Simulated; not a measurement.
Computed with an electronic-structure code on PBE0-D4/def2-TZVP structures; ΔE is electronic, products minus reactants. CCSD(T)/CBS adds triple-zeta CCSD(T) − MP2 to the extrapolated MP2 energy (def2 sets, frozen cores). Functionals use def2-TZVPP. B3LYP here is the variant with VWN-RPA as its local correlation; programs differ in this. One conformer a species, not always the lowest.

`COB(N)O[SiH3]` + `B[SiH](C)[SiH3]` → `COB(C)N` + `B[SiH]([SiH3])O[SiH3]`  (redistribution)

| level | ΔE (kJ/mol) |
| --- | --- |
| r2SCAN-D4 | 20.4 |
| B3LYP-D4 | 15.6 |
| B2PLYP | 16.2 |
| r2SCAN | 20.4 |
| PBE0 | 21.7 |
| B3LYP | 16.2 |
| SCS-MP2/def2-QZVPP | 13.7 |
| HF/CBS(def2) | 13.6 |

Problem. What does CCSD(T)/CBS give? (Estimate.)

Solution. Computed: +16.2 kJ/mol. The listed levels differ from it by 4.2, -0.6, 0.0, 4.2, 5.5, 0.0, -2.5, -2.6 kJ/mol.

Largest T1 diagnostic among the species: 0.013.

CCSD(T)/CBS has its own doubt, a few kJ/mol and more with outer-core shells, so smaller differences from it don't rank the levels.

Wall time of a run on species here: PBE0-D4/def2-TZVP vibrational analysis, 2.6 min. It ran on 4 threads of Arm Neoverse V1. Shared host; development build.
